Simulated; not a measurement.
```yaml
crystal:
  periodic: [false, false, false]
  atoms:
    - {symbol: C, position_ang: [-1.127007, -0.743163, 1.052071]}
    - {symbol: C, position_ang: [0.186238, 0.166911, 0.980922]}
    - {symbol: Si, position_ang: [1.437088, 0.105985, -0.509124]}
    - {symbol: C, position_ang: [0.115962, 0.438027, -1.926358]}
    - {symbol: F, position_ang: [1.856124, -1.366271, -0.686641]}
    - {symbol: H, position_ang: [-1.782852, -0.582707, 2.208681]}
    - {symbol: H, position_ang: [-1.359403, -0.349949, 0.521079]}
    - {symbol: H, position_ang: [-1.098250, -1.763784, 0.958557]}
    - {symbol: H, position_ang: [0.919138, 0.003472, 2.263342]}
    - {symbol: H, position_ang: [-0.105115, 1.599470, 1.460030]}
    - {symbol: H, position_ang: [2.142399, 0.609881, -0.320570]}
    - {symbol: H, position_ang: [-0.767112, 0.134315, -1.946286]}
    - {symbol: H, position_ang: [-0.428679, 1.726602, -1.665004]}
    - {symbol: H, position_ang: [0.791360, 0.410132, -2.638676]}
basis:
  gaussian: {orbitals: "6-31G*"}
hamiltonian: {xc: {name: HF}}
correlation: {method: mp2, frozen_orbitals: {C: 0}}
output: {forces: true}
```

```sh
$ dft run in.yaml --threads 4 --pin off --events-out ev --progress --plain --max-ram 10444MiB
```

Output, abridged:

```
Functional definition: HF
Error: "frozen_orbitals" has no count for Si
```

In this input frozen orbitals are typed for one element alone, and the program wants a count for each. The input was rejected before any iteration.
